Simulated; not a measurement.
In(NCMe)H3 (C₂H₆InN). The state is a singlet with charge 0. Geometry PBE-D4/def2-SVP, basis def2-TZVP.

```xyz
10

In   -1.6758   -1.7505    1.1705
N    -0.1541   -0.1642    0.1188
C     0.5698    0.5940   -0.3925
C     1.4714    1.5374   -1.0293
H     2.1964    1.9312   -0.2896
H     0.8982    2.3854   -1.4540
H     2.0297    1.0390   -1.8465
H    -2.5504   -2.1313   -0.2987
H    -2.3629   -0.5992    2.2977
H    -0.4223   -2.8417    1.7237
```

```tsv
run	HOMO (eV)	LUMO (eV)
A	-5.97	-1.56
B	-7.12	-0.47
C	-9.32	1.09
D	-6.33	-1.25
E	-6.24	-1.31
F	-6.05	-1.76
```

In the def2 sets In takes a core potential; there is no spin–orbit coupling.

Problem. The runs used B97M-V, LDA (SPW92), PBE, PBE0, r2SCAN, ωB97M-V. Estimate which is which.

Solution. A PBE (0 % exact exchange); B PBE0 (25 % exact exchange); C ωB97M-V (range-separated); D B97M-V (0 % exact exchange); E r2SCAN (0 % exact exchange); F LDA (SPW92) (0 % exact exchange). Exact exchange lowers occupied and raises empty levels; among semilocal functionals meta-GGAs tend to open the gap a little, and such runs are hard to tell apart. The gap grows from 4.29 eV (LDA (SPW92)) to 10.41 eV (ωB97M-V).

Run times: 6 timed runs behind this (inputs of 10 atoms) needed 0.95 to 8.5 s of wall time each (median 2.5 s), on 4 threads of Arm Neoverse V1. Of these: PBE-D4/def2-TZVP single point, 1.5 s; wB97M-V/def2-TZVP single point, 7 s; B97M-V/def2-TZVP single point, 8.5 s. Each time covers all that its run computed. The hosts were shared, and the program was a development build.
